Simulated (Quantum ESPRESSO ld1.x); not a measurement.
Values are calculated unless marked as measured or tabulated.
Po4+, 80 electrons, occupied as [Hg]. Level of theory: scalar-relativistic Kohn-Sham, PBE, spin-unpolarised, spherical densities, point nucleus (ld1.x of Quantum ESPRESSO 7.5).

Unscreened Slater integrals over Kohn-Sham orbitals (eV). Empty in this configuration: 6p.

integral,value
"F0(6s,6s)",12.990
"F0(6s,5d)",15.204
"G2(6s,5d)",3.1210
"F0(6s,5p)",15.807
"G1(6s,5p)",1.3446
"F0(6s,5s)",16.074
"G0(6s,5s)",0.78370
"F0(6s,6p)",11.684
"G1(6s,6p)",7.4121
"F0(5d,5d)",21.214
"F2(5d,5d)",11.198
"F4(5d,5d)",7.5333
"F0(5d,5p)",23.395
"F2(5d,5p)",11.995
"G1(5d,5p)",14.730
"G3(5d,5p)",9.2126
"F0(5d,5s)",24.376
"G2(5d,5s)",10.004
"F0(5d,6p)",13.044
"F2(5d,6p)",4.4790
"G1(5d,6p)",1.6410
"G3(5d,6p)",1.4688
"F0(5p,5p)",26.591
"F2(5p,5p)",14.366
"F0(5p,5s)",28.179
"G1(5p,5s)",18.789
"F0(5p,6p)",13.434
"F2(5p,6p)",3.6056
"G0(5p,6p)",0.64604
"G2(5p,6p)",0.88648
"F0(5s,5s)",30.202
"F0(5s,6p)",13.618
"G1(5s,6p)",1.0400
"F0(6p,6p)",10.789
"F2(6p,6p)",5.9614

Cost: the calculation behind this took 0.79 s on one thread of Intel Xeon at 2.6 GHz. The host was shared with other jobs, which can slow a run.
